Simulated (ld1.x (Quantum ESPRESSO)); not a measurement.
**Before and after: TM potential for radium**

radium (Ra), norm-conserving Troullier–Martins (Kleinman–Bylander form), made with ld1.x (Quantum ESPRESSO) 7.5 (PBE, scalar-relativistic). Core [Rn], reference 6d1 7s1 7p0. Waves: 7p (bound, empty): rc 3.40 bohr; 6d (bound): rc 4.20 bohr; 7s (bound): rc 3.05 bohr. Local part: the s channel. Core correction: a·sin(br)/r model core inside 1.85 bohr.

Change: wave 7s (bound): rc 3.05 bohr becomes 7s (bound): rc 4.64 bohr.

Cutoffs: the cutoffs (Ry, on a coarse ladder) from which the occupation-weighted sum of valence levels, in a spherical-Bessel basis at the reference potential, stays within 10 and 1 mRy of its value at 400 Ry; they do not see the model core or the augmentation charge, which bear on the density cutoff. Errors are all-electron minus pseudo energies relative to the spin-unpolarised reference configuration.

Predict the effect on cutoff, ghosts and configuration errors.

Both files are very soft, the changed one slightly softer (loose and tight cutoff 6 and 12 Ry → 6 and 8 Ry on this coarse ladder); both files keep a bound ghost (p); of the 7 tests that both files solve, the error grows in 4 and shrinks in 0 by more than 15 % and 0.3 meV (median size 18.9 → 25.5 meV). More of the atom is replaced by a form fitted at one configuration, so other configurations suffer.

```tsv
quantity	base	changed
cutoff, loose	6 Ry	6 Ry
cutoff, tight	12 Ry	8 Ry
bound ghosts	p	p
error for 6d0 7s2 7p0, meV [ΔE -1.98 eV]	-5.3	-10
error for 6d0 7s1 7p0, meV [ΔE 3.46 eV]	-19	-34
error for 6d0 7s1.5 7p0, meV [ΔE 0.19 eV]	-7.5	-16
error for 6d0 7s0 7p1, meV [ΔE 6.52 eV]	-79	-79
error for 6d0 7s1 7p1, meV [ΔE 0.36 eV]	-22	-25
error for 6d0 7s0 7p2, meV [ΔE 2.83 eV]	-71	-74
error for 6d0.5 7s1.5 7p0, meV [ΔE -0.99 eV]	-0.6	-1.6
```

Base: The cutoffs count occupied waves only; the empty 7p level needs 21 Ry at the loose tolerance. Changed file: The cutoffs count occupied waves only; the empty 7p level needs 21 Ry at the loose tolerance. A true bound ghost makes a file unfit for plane-wave use even where its test errors are small: the radial tests pick states by their node count and pass the ghost by.

Time and hardware: two timed runs behind this took 2.1 s of wall time each, on one thread (processor not recorded).
